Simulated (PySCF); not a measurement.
## Electric field gradients and quadrupole coupling constants

Species: C₇H₉NOSi.
SMILES with atom numbers: `[N:1]#[C:2][CH2:3][CH2:4][O:5][C:6]1=[CH:7][SiH2:8][CH:9]=[CH:10]1` (hydrogens: H11, H12 on C3; H13, H14 on C4; H15 on C7; H16, H17 on Si8; H18 on C9; H19 on C10)

Geometry (GFN2-xTB, Å), atoms numbered from 1 in this order:
```
atom  x, y, z in Å
N1     4.7554    0.9806   -1.0919
C2     3.9605    0.4838   -0.4386
C3     2.9461   -0.1345    0.3737
C4     1.5469    0.2305   -0.1311
O5     0.6171   -0.4106    0.7091
C6    -0.7032   -0.2212    0.4408
C7    -1.2729    0.5059   -0.5352
Si8   -3.1374    0.3743   -0.3863
C9    -2.9157   -0.7493    1.1155
C10   -1.6141   -0.9154    1.3545
H11    3.0747   -1.2199    0.3451
H12    3.0614    0.1991    1.4085
H13    1.4184   -0.1051   -1.1703
H14    1.4034    1.3202   -0.0988
H15   -0.7102    1.0596   -1.2659
H16   -3.7782   -0.3055   -1.5133
H17   -3.8012    1.6364   -0.0558
H18   -3.6741   -1.2124    1.7235
H19   -1.1870   -1.5073    2.1505
```

Field gradients from the PBE0/pcSseg-1 density (PySCF, non-relativistic), principal values in atomic units, ordered |Vxx| ≤ |Vyy| ≤ |Vzz|:

```tsv
atom	Vxx	Vyy	Vzz
N1	0.4623	0.5185	-0.9808
O5	-0.3000	-1.5396	1.8397
```

Question: Find the asymmetry η = (Vxx − Vyy)/Vzz and the couplings χ = eQV/h (234.96 MHz × Q in barn × V in au), with Q(14N) = 0.02044 b, Q(17O) = −0.0256 b.

Answer: 
```tsv
atom	environment	nucleus	η	χzz (MHz)	χxx (MHz)	χyy (MHz)
N1	nitrile nitrogen	14N	0.06	-4.711	2.220	2.490
O5	ether oxygen	17O	0.67	-11.07	1.80	9.26
```

The tensor is traceless: Vxx + Vyy + Vzz = 0.

Question: What is Vzz at O5 in SI units (1 au = 9.71736 × 10²¹ V/m²)?

Answer: 1.8397 au = 17.877 × 10²¹ V/m².

Were the hydrogens deuterons (Q(2H) = 0.00286 b), χzz would run from 109 kHz (H16 and H17) to 234 kHz (H15).

Isolated species at its GFN2-xTB geometry (one conformer only). GFN2-xTB bond lengths can be off by several hundredths of an ångström, more for odd bonds, and the gradients follow them. With so small a basis the couplings can be 20 % off.

The run behind these numbers computed NMR shieldings as well. Hardware: one thread, Arm Neoverse V1 (aarch64), no GPU, shared host with 32 logical CPUs at a one-minute load of 24. Cost: 63 s wall (grids of density and orbitals included), 1.1 GiB resident at most.
